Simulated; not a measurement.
Intended: C$_{3}$H$_{10}$O$_{3}$Sn, triplet, at the geometry of the source list (a higher spin typed on purpose: for a closed-shell molecule this is an excited state) (all electrons, no relativity), WB97X/STO-3G.

The input:
Input:
```yaml
crystal:
  periodic: [false, false, false]
  atoms:
    - {symbol: C, position_ang: [-1.06780000, -1.50970000, -0.60420000]}
    - {symbol: C, position_ang: [-1.05330000, -0.20420000, 0.15260000]}
    - {symbol: C, position_ang: [-1.64180000, 0.94380000, -0.63140000]}
    - {symbol: Sn, position_ang: [1.05710000, 0.27300000, 0.71610000]}
    - {symbol: O, position_ang: [2.25900000, -0.03880000, -0.85760000]}
    - {symbol: O, position_ang: [1.84290000, -0.86720000, 2.13940000]}
    - {symbol: O, position_ang: [1.48370000, 2.14480000, 1.24820000]}
    - {symbol: H, position_ang: [-0.51280000, -1.42520000, -1.53370000]}
    - {symbol: H, position_ang: [-0.63560000, -2.31580000, -0.01500000]}
    - {symbol: H, position_ang: [-2.09830000, -1.77410000, -0.84040000]}
    - {symbol: H, position_ang: [-1.54900000, -0.30860000, 1.12010000]}
    - {symbol: H, position_ang: [-2.69330000, 0.73690000, -0.82900000]}
    - {symbol: H, position_ang: [-1.13410000, 1.06360000, -1.58610000]}
    - {symbol: H, position_ang: [-1.57950000, 1.87960000, -0.07820000]}
    - {symbol: H, position_ang: [3.17060000, 0.20830000, -0.71270000]}
    - {symbol: H, position_ang: [2.45990000, -1.52100000, 1.80480000]}
    - {symbol: H, position_ang: [1.69250000, 2.71460000, 0.50700000]}
basis:
  gaussian:
    orbitals: STO-3G
hamiltonian:
  xc: {name: wB7X}
magnetization: {spin_polarized: true, initial_magnetization: 2}
```

It wrote (shortened):

```
Error: YAML parse error: error: line 25 column 7: hamiltonian.xc: no functional is named "wB7X"; the names, which are not case-sensitive, are SVWN5, SPW92, PBE, PBE0, PBEsol, revPBE, revPBE0, RPBE, rPW86-PBE, HSE06, wPBEh, LC-wPBE, HISS, HF, BLYP, B3LYP, B3LYP5, BHLYP, CAM-B3LYP, r2SCAN, r2SCANh, r2SCAN0, r2SCAN50, B97, wB97, wB97X, wB97X-V, B97M-V, wB97M-V, B2PLYP, B2GP-PLYP, PBE0-DH, PBE-QIDH
  --> <input>:25:7
   |
23 |     orbitals: STO-3G
24 | hamiltonian:
25 |   xc: {name: wB7X}
   |       ^ hamiltonian.xc: no functional is named "wB7X"; the names, which are not case-sensitive, are SVWN5, SPW92, PBE, PBE0, PBEsol, revPBE, revPBE0, RPBE, rPW86-PBE, HSE06, wPBEh, LC-wPBE, HISS, HF, BLYP, B3LYP, B3LYP5, BHLYP, CAM-B3LYP, r2SCAN, r2SCANh, r2SCAN0, r2SCAN50, B97, wB97, wB97X, wB97X-V, B97M-V, wB97M-V, B2PLYP, B2GP-PLYP, PBE0-DH, PBE-QIDH
26 | magnetization: {spin_polarized: true, initial_magnetization: 2}
   |
```

Q: What went wrong, and how is it mended?

A: The functional is misspelt as wB7X. The program stops before any SCF cycle: `Error: YAML parse error: error: line 25 column 7: hamiltonian.xc: no functional is named "wB7X"; the names, which are not case-sensitive, are SVWN5, SPW92, PBE, PBE0, PBEsol, revPBE, revPBE0, RPBE, rPW86-PBE, HSE06, wPBEh, LC-wPBE, HISS, HF, BLYP, B3LYP, B3LYP`. Mend: type wB97X.
Input:
```diff
 hamiltonian:
-  xc: {name: wB7X}
+  xc: {name: wB97X}
 magnetization: {spin_polarized: true, initial_magnetization: 2}
```
The mended run converges to -6306.66467 Eh.
